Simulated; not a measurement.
Input (B2PLYP/def2-TZVPD):

Input:
```yaml
crystal:
  periodic: [false, false, false]
  atoms:
    - {symbol: C, position_ang: [-1.04111583, 0.00436008, -0.00589786]}
    - {symbol: Cl, position_ang: [0.55265444, -0.00231446, 0.00313075]}
    - {symbol: H, position_ang: [-1.57008623, 0.95646317, -0.03558607]}
    - {symbol: H, position_ang: [-1.57834429, -0.94327789, 0.01775039]}
basis:
  gaussian:
    orbitals: def2-TZVPD
hamiltonian:
  xc: {name: B2PLYP}
total_charge: 1
magnetization: {spin_polarized: false}
correlation: {electrons: outside_noble_gas}
```

End of the output:

```
integrals: 0.05 GiB planned
656 factors; integrals over basis functions are off by at most 1.0e-3 eV
mean field: 0.27 GiB planned
mean field evaluation 1: about -13573.5614 eV, gradient 2.6e1 eV
mean field evaluation 2: about -13573.5645 eV, gradient 2.6e1 eV
mean field evaluation 4: about -13575.0235 eV, gradient 4.8e0 eV
mean field evaluation 8: about -13575.0751 eV, gradient 7.1e-2 eV
mean field evaluation 16: about -13575.0752 eV, gradient 4.5e-6 eV
mean field -13575.07516861 eV, -498.8748109298 hartree, gradient 4.5e-6 eV, S^2 0.000000; 0 other end points of the search recorded, 0 dependent functions left out
6 core orbitals not correlated
reference -13575.07528325 eV, -498.8748151428 hartree; 6, 6 occupied and 89, 89 virtual orbitals, 656 factors
second order -10.95244578 eV of doubles, -0.00000000 eV of singles
Total energy: -13578.03244361 eV, -498.9834887817 hartree
```
